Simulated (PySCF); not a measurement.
A PySCF script (with the pyscf-properties extension) for the NMR shieldings of `C=[CH][Ga]([CH3])[O][GeH3]`, C₃H₉GaGeO, on a GFN2-xTB geometry:

```python
import basis_set_exchange as bse
import numpy as np
from pyscf import gto, dft
from pyscf.prop import nmr

atoms = """
C    -2.362597   -1.167798    0.341552
C    -2.078910    0.116366    0.498764
Ga   -0.201856    0.829928    0.177934
C     0.671407    2.674195    0.262462
O     0.940385   -0.437789   -0.287569
Ge    1.883961   -1.818050   -0.711844
H    -1.598286   -1.874826    0.041003
H    -3.352051   -1.578770    0.501205
H    -2.857353    0.812838    0.803011
H     1.100998    2.842366    1.252172
H     1.477012    2.700380   -0.473712
H    -0.040452    3.473167    0.052267
H     2.725413   -2.181669    0.479613
H     0.949723   -2.944256   -1.069706
H     2.738193   -1.438093   -1.889064
"""
names = dict.fromkeys(["C", "Ga", "O", "Ge", "H"], "pcSseg-1")
basis = {el: gto.basis.parse(bse.get_basis(n, elements=[el], fmt="nwchem")) for el, n in names.items()}
mol = gto.M(atom=atoms, basis=basis, charge=0, verbose=0)
mf = dft.RKS(mol, xc="PBE0")
mf.grids.level = 2
mf.grids.alignment = dft.numint.BLKSIZE   # the property module wants whole blocks of grid points
mf.conv_tol = 1e-9
mf.kernel()

calc = nmr.RKS(mf)   # GIAO
C = mf.mo_coeff
Co = C[:, mf.mo_occ > 0]
resp = mf.gen_response(singlet=True, hermi=2)
def vind(x):   # induced exchange potential for any number of trial vectors
    d = np.einsum("pi,xij,qj->xpq", C, 2 * x.reshape(-1, C.shape[1], Co.shape[1]), Co, optimize=True)
    return np.einsum("xpq,pi,qj->xij", resp(d - d.transpose(0, 2, 1)), C, Co, optimize=True).ravel()
mo1, _ = nmr.rhf.solve_mo1(calc, with_cphf=vind)
sigma = calc.kernel(mo1)
for i, s in enumerate(sigma):   # ppm
    w = np.linalg.eigvalsh((s + s.T) / 2)
    print("%2d %-2s iso %8.1f  s11 %8.1f  s22 %8.1f  s33 %8.1f" % (i, mol.atom_pure_symbol(i), w.mean(), *w))
```

Question: What are the results?

Answer: 
```
 0 C  iso     41.7  s11    -82.1  s22     43.5  s33    163.7
 1 C  iso     37.1  s11    -74.3  s22     23.6  s33    162.2
 2 Ga iso   1372.7  s11   1232.3  s22   1234.0  s33   1651.9
 3 C  iso    187.0  s11    179.1  s22    183.3  s33    198.5
 4 O  iso    287.0  s11    197.6  s22    241.0  s33    422.4
 5 Ge iso   1401.6  s11   1263.1  s22   1286.6  s33   1655.0
 6 H  iso     25.2  s11     22.7  s22     23.2  s33     29.8
 7 H  iso     24.9  s11     22.6  s22     24.1  s33     28.0
 8 H  iso     25.0  s11     22.9  s22     24.2  s33     27.8
 9 H  iso     31.2  s11     26.7  s22     28.3  s33     38.8
10 H  iso     31.2  s11     25.8  s22     29.6  s33     38.2
11 H  iso     31.3  s11     26.4  s22     28.2  s33     39.4
12 H  iso     26.4  s11     19.5  s22     22.4  s33     37.4
13 H  iso     26.3  s11     18.9  s22     23.0  s33     37.0
14 H  iso     26.4  s11     19.3  s22     22.5  s33     37.4
```

These numbers come from an equivalent density-fitted implementation of the same equations, which agrees with the script to about 0.01 ppm for H and up to a few tenths of a ppm for heavy atoms, so last digits may differ.

Relativistic effects, spin–orbit coupling among them, are left out; they matter for Ga, Ge and for the light atoms bonded to it.

Size and cost of the density-fitted run: 195 basis functions, 32 s wall time on 1 thread of an Arm Neoverse V2, shared host; peak memory 0.83 GiB.
